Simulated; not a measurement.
Species: neutral bohrium. Configuration: [Rn] 5f14 6d5 7s2 (the NIST ground configuration). Method: scalar-relativistic Kohn-Sham, LDA (Slater exchange, Perdew-Wang correlation), spin-unpolarised, spherical densities, point nucleus; computed with a radial shooting solver on a logarithmic mesh with Libxc functionals. Some entries of the table are withheld. Estimate them.

orbital  occ.  eigenvalue (eV)  <r> (bohr)  <1/r> (bohr^-1)
1s          2        -170669.3     0.01063              (1)
2s          2        -33980.99     0.04465            39.92
2p          6        -26200.69     0.04413            29.46
3s          2        -8979.205      0.1162            14.34
3p          6        -6892.255      0.1247            11.50
3d         10        -5527.222      0.1146            10.43
4s          2        -2490.865      0.2484            6.271
4p          6        -1815.660      0.2760            5.188
4d         10        -1295.938         (2)            4.659
4f         14        -794.5103      0.2721            4.312
5s          2        -611.7865      0.4949            2.948
5p          6        -390.1068      0.5695            2.436
5d         10        -205.3351      0.6491            2.065
6s          2         -98.6321       1.048            1.289
6p          6         -43.9465       1.331           0.9801
5f         14         -36.2128      0.8310            1.575
7s          2          -7.5598       2.863           0.4410
6d          5          -4.6104       2.209           0.5909
7p          0          -1.2305       4.857           0.2581

Answer. 
(1) 1s <1/r> (bohr^-1): 169.6
(2) 4d <r> (bohr): 0.2848

Time and hardware: the calculation behind this took 0.22 s of wall time on one thread (processor not recorded).
